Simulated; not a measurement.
`C[Si@H](Cl)S[Si@H](F)Cl`. Charge 0, multiplicity 1. The geometry is a stationary point of PBE0-D4/def2-TZVP. It is one conformer, not always the lowest.

```xyz
12

C     1.315    1.406    0.022
Si   -0.520    1.210    0.138
Cl   -1.017    0.688    2.067
S    -1.282   -0.246   -1.242
Si   -0.708   -2.026   -0.266
F     0.813   -1.944    0.196
Cl   -0.888   -3.533   -1.619
H     1.653    2.185    0.709
H     1.593    1.689   -0.996
H     1.815    0.470    0.274
H    -1.256    2.447   -0.202
H    -1.515   -2.346    0.920
```

Task: What is the dipole moment at r2SCAN/def2-TZVPP? (An estimate is asked.)

Result: the program gave: 1.62 D, with components (0.70, 1.46, -0.04) D in this frame, pointing from negative to positive charge.

Task: And with PBE, B3LYP, ωB97M-V? (Best estimate.)

Result: The calculation gave: PBE 1.56 D, B3LYP 1.58 D, ωB97M-V 1.58 D.

Task: Give the Mulliken charges with r2SCAN, B3LYP, PBE in def2-TZVPP. (Estimate.)

Result: Computed: 
```csv
atom,r2SCAN,B3LYP,PBE
C1,-0.29,-0.36,-0.34
Si2,0.53,0.50,0.42
Cl3,-0.24,-0.24,-0.21
S4,-0.31,-0.30,-0.25
Si5,0.68,0.67,0.57
F6,-0.30,-0.30,-0.25
Cl7,-0.21,-0.21,-0.18
H8,0.09,0.11,0.12
H9,0.09,0.11,0.12
H10,0.10,0.12,0.12
H11,-0.07,-0.06,-0.05
H12,-0.06,-0.05,-0.05
```

B3LYP here is the variant with VWN-RPA as its local correlation; programs differ in this.

Wall-clock times of runs on this molecule (12 atoms): wB97M-V/def2-TZVPP single point, 4.8 s; PBE0-D4/def2-TZVPP single point, 5 s; PBE0-D4/def2-TZVP relaxation, 42 s. They ran on one NVIDIA H100 GPU, with 2 threads of AMD EPYC 7R13. The hosts and some GPUs were shared, and the program was a development build.
